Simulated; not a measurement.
All-electron atom: No44+ in [Kr] 4d10 4f12.

Calculated with a radial shooting solver on a logarithmic mesh with Libxc functionals: scalar-relativistic Kohn-Sham, SCAN, spin-polarised, spherical densities, finite nucleus; open shells are filled with parallel spins first (spin-orbit coupling, left out, can overturn this in heavy ions); meta-GGA in the generalised Kohn-Sham scheme; Fermi nuclear charge, rms radius 5.9 fm (estimated from 0.836 A^(1/3) + 0.57 fm).

Energy parts (hartree):
| part | energy |
|---|---|
| total | -35441.6552 |
| kinetic | 44026.5132 |
| electron-nucleus | -87960.5822 |
| Hartree | 8994.8334 |
| exchange-correlation | -502.4196 |

Orbitals (lengths in bohr, moments of r in powers of bohr; <r^-3> diverges for s and p1/2; r(max) is where P^2 peaks):
orbital  occ.  eigenvalue (hartree)    r(max)  <r^-3>      <r^2>  <1/r>
1s down     1             -5579.916  0.006631       -  0.0001927  149.8
1s up       1             -5579.916  0.006631       -  0.0001927  149.8
2s up       1             -1139.597   0.04081       -   0.002833  35.44
2s down     1             -1139.588   0.04080       -   0.002833  35.44
2p up       3             -919.9221   0.03610   74850   0.002703  27.65
2p down     3             -919.9137   0.03610   74860   0.002703  27.65
3s up       1             -342.9583    0.1163       -    0.01813  12.93
3s down     1             -342.8613    0.1163       -    0.01812  12.94
3p up       3             -283.0568    0.1217   19070    0.02035  10.79
3p down     3             -282.9375    0.1217   19080    0.02034  10.80
3d up       5             -239.3672    0.1002    1901    0.01711  9.866
3d down     5             -239.2593    0.1002    1903    0.01709  9.869
4s up       1             -134.8604    0.2560       -    0.07943  5.768
4s down     1             -134.6448    0.2560       -    0.07949  5.765
4p up       3             -114.7994    0.2773    5585    0.09382  4.964
4p down     3             -114.6006    0.2773    5574    0.09394  4.960
4d up       5             -97.76264    0.2777   531.8    0.09845  4.518
4d down     5             -97.56482    0.2778   530.6    0.09861  4.513
4f up       7             -81.38962    0.2332   127.6    0.08706  4.210
4f down     5             -81.16325    0.2333   127.5    0.08727  4.207

The highest occupied level is 4f down at -2208.6 eV. Summed over all electrons, <r^2> = 3.105 bohr^2, which gives a Langevin (diamagnetic) susceptibility term of -2.46 x 10^-6 cm^3/mol. The electron density at the nucleus is 1.632e+07 e/bohr^3 (large components only). The spin density at the nucleus is -96.0 e/bohr^3 (1s -0.1, 2s -26.4, 3s -161.4, 4s 91.8).

Time and hardware: the calculation behind this took 0.21 s of wall time on one thread (processor not recorded).
